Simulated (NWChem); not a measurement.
# C$_{2}$H$_{4}$O$_{2}$; SMILES C1OCO1

```xyz
8

C      0.9689     0.0000     0.0000
O      0.0000    -1.0241     0.0000
C     -0.9689     0.0000     0.0000
O      0.0000     1.0241     0.0000
H      1.6075     0.0000    -0.9068
H      1.6075     0.0000     0.9068
H     -1.6075     0.0000     0.9068
H     -1.6075     0.0000    -0.9068
```
Atoms are numbered in this order, from 1.

Computed with NWChem. Structure relaxed at the PBE0/def2-SVP level. Level: PBE0/def2-SVP with SMD (1 M gas to 1 M solution), gas-phase geometry.

Question: Order these by “cavity-dispersion-structure term (kcal/mol)”, lowest first: water; acetonitrile; ethyl acetate; ethylene glycol.

Answer: ethyl acetate (-0.7), acetonitrile (0.3), water (2.5), ethylene glycol (4.7)
